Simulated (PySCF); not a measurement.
Values are calculated unless marked as measured or tabulated.
# SiGe2H8NO2

The system: SiGe2H8NO2, a small molecule (built as: Ge site whose three back bonds go to OSiH3, GeH3, OH; end group NH); neutral, doublet. The structure, one conformer, was relaxed in the gas phase by PBE0-D3(BJ)/def2-SVP. No frequency run checks that it is a minimum.

SMILES: [NH][Ge]([OH])([GeH3])[O][SiH3]

Coordinates in Å:
```
Ge1    -0.521   -0.335    0.369
O2      0.699    0.950    0.205
Si3     2.363    0.865    0.146
Ge4    -2.102   -0.115   -1.449
O5      0.379   -1.862    0.267
N6     -1.279   -0.286    2.062
H7      2.833    0.224   -1.118
H8      2.876    2.264    0.205
H9      2.911    0.100    1.309
H10    -3.193   -1.189   -1.330
H11    -2.738    1.282   -1.389
H12    -1.335   -0.282   -2.768
H13     0.398   -2.321    1.115
H14    -1.298    0.692    2.391
```

EPR values by unrestricted B3LYP, IGLO-III on N O Si, def2-TZVP-core on Ge, pcH-1 on H (-core: s and p functions uncontracted, three tight s functions added).

**Question.** Predict g and the largest hyperfine couplings. Where does the spin sit?

**Answer.** g = 2.0021, 2.0029, 2.0076. The spin sits on N6 (101 %, bonded to 1 Ge + 1 H) by Mulliken populations.
```tsv
atom	isotope	isotropic (MHz)	dipolar, principal values (MHz)
N6	14N	26.4	-41.8, -40.4, 82.1
H14	1H	-56.8	-50.7, -8.4, 59.1
H12	1H	17.4	-1.0, -0.3, 1.3
Ge1	73Ge	14.3	-0.5, -0.1, 0.7
Ge4	73Ge	-8.4	-3.2, 1.5, 1.7
O5	17O	-2.9	-5.3, 2.5, 2.9
```

**Question.** How do the isotropic couplings move with BHandHLYP?

**Answer.** N6 26.4 to 35.8 MHz, H14 -56.8 to -65.8 MHz, H12 17.4 to 13.6 MHz, Ge1 14.3 to 18.4 MHz.

Hyperfine couplings lack scalar relativity, which matters from Cu on.

The 2 runs behind this took 21 min in all, one thread each of Arm Neoverse V1 on a shared host, launched as `OMP_NUM_THREADS=1 python cluster_run.py task.json out`.
